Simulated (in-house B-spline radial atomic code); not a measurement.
Orbital energies and mean radii along the 108-electron series, configuration 1s2 2s2 2p6 3s2 3p6 3d10 4s2 4p6 4d10 4f14 5s2 5p6 5d10 5f14 6s2 6p6 6d3/2(4) 6d5/2(2) 7s2. The effective charge is n√(-2ε), a non-relativistic measure. Computed with a radial B-spline atomic code at the basis-set limit: Dirac-Hartree-Fock, jj configuration that fills j = l - 1/2 first, finite nuclei.

For ions that NIST doesn't list, the configuration is carried over from the isoelectronic series.

```
  ion    Z  energy of 7s1/2 (Eh)  mean radius of 7s1/2 (bohr)  energy of 6p3/2 (Eh)  mean radius of 6p3/2 (bohr)  energy of 6d3/2 (Eh)  mean radius of 6d3/2 (bohr)  energy of 6d5/2 (Eh)  mean radius of 6d5/2 (bohr)  effective charge of 7s1/2
 Fl6+  114               -3.0418                       1.8526               -5.6887                       1.1386               -3.6442                        1.346               -3.4317                       1.4159                     17.265
 Mc7+  115                     ?                            ?                     ?                            ?                     ?                            ?                     ?                            ?                          ?
 Lv8+  116                     ?                            ?                     ?                            ?                     ?                            ?                     ?                            ?                          ?
 Ts9+  117                -4.912                       1.6178               -8.2144                       1.0504               -5.8615                       1.2008               -5.5664                       1.2587                      21.94
Og10+  118               -5.6063                       1.5547               -9.1303                       1.0243               -6.6747                       1.1612               -6.3492                       1.2164                      23.44
```

Problem. Fill in the row of Mc7+.

Solution. energy of 7s1/2 (Eh): -3.6294; mean radius of 7s1/2 (bohr): 1.7651; energy of 6p3/2 (Eh): -6.4925; mean radius of 6p3/2 (bohr): 1.1074; energy of 6d3/2 (Eh): -4.3452; mean radius of 6d3/2 (bohr): 1.2923; energy of 6d5/2 (Eh): -4.1066; mean radius of 6d5/2 (bohr): 1.3573; effective charge of 7s1/2: 18.859.

Problem. Fill in the row of Lv8+.

Solution. energy of 7s1/2 (Eh): -4.2529; mean radius of 7s1/2 (bohr): 1.6875; energy of 6p3/2 (Eh): -7.3349; mean radius of 6p3/2 (bohr): 1.078; energy of 6d3/2 (Eh): -5.0847; mean radius of 6d3/2 (bohr): 1.2442; energy of 6d5/2 (Eh): -4.8186; mean radius of 6d5/2 (bohr): 1.3054; effective charge of 7s1/2: 20.415.

Problem. How does the screening of 7s1/2 change?

Solution. Z less the effective charge goes from 96.73 at Z = 114 to 94.56 at Z = 118.

Time and hardware: 5 timed runs behind this took 1.9 to 2.1 s of wall time each (median 2 s), on one thread (processor not recorded).
